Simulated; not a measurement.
Species: the dysprosium ion Dy3+. Configuration: [Xe] 4f9 (the NIST ground configuration). Calculated with a radial shooting solver on a logarithmic mesh with Libxc functionals: scalar-relativistic Kohn-Sham, BLYP, spin-polarised, spherical densities, point nucleus; open shells are filled with parallel spins first (spin-orbit coupling, left out, can overturn this in heavy ions).

Radial electron density D(r) = 4 pi r^2 rho(r):

| r (bohr) | D(r) (e/bohr) | spin D(r) |
|---|---|---|
| 0.001179 | 6.121 | 0.00000607 |
| 0.001572 | 9.621 | 0.00000948 |
| 0.002096 | 14.86 | 0.0000145 |
| 0.002819 | 22.68 | 0.0000219 |
| 0.003759 | 33.14 | 0.0000314 |
| 0.005014 | 46.48 | 0.0000429 |
| 0.006741 | 62.15 | 0.0000550 |
| 0.008991 | 76.70 | 0.0000636 |
| 0.01209 | 86.69 | 0.0000644 |
| 0.01612 | 87.99 | 0.0000534 |
| 0.0215 | 82.19 | 0.0000234 |
| 0.02891 | 78.36 | -0.0000793 |
| 0.03856 | 88.34 | -0.000458 |
| 0.05184 | 109.7 | -0.00149 |
| 0.06915 | 117.4 | -0.00163 |
| 0.09223 | 100.3 | 0.0129 |
| 0.124 | 89.22 | 0.107 |
| 0.1654 | 102.9 | 0.461 |
| 0.2206 | 93.55 | 1.41 |
| 0.2966 | 54.34 | 3.28 |
| 0.3955 | 48.20 | 5.47 |
| 0.5318 | 53.75 | 6.51 |
| 0.7093 | 34.47 | 5.52 |
| 0.946 | 17.62 | 3.51 |
| 1.272 | 11.25 | 1.59 |
| 1.696 | 5.783 | 0.457 |
| 2.263 | 1.624 | 0.0649 |
| 3.042 | 0.2013 | 0.00281 |
| 4.057 | 0.01011 | -0.00000109 |
| 5.455 | 0.0001379 | -0.00000163 |

D(r) has 4 maxima, at r = 0.0145, 0.0649, 0.181, 0.495 bohr, and minima at 0.0278, 0.119, 0.354 bohr, inside which lie 1.92, 11.16, 29.45 electrons.

Cost: the run behind this took 0.41 s (wall time) on one thread (processor not recorded).
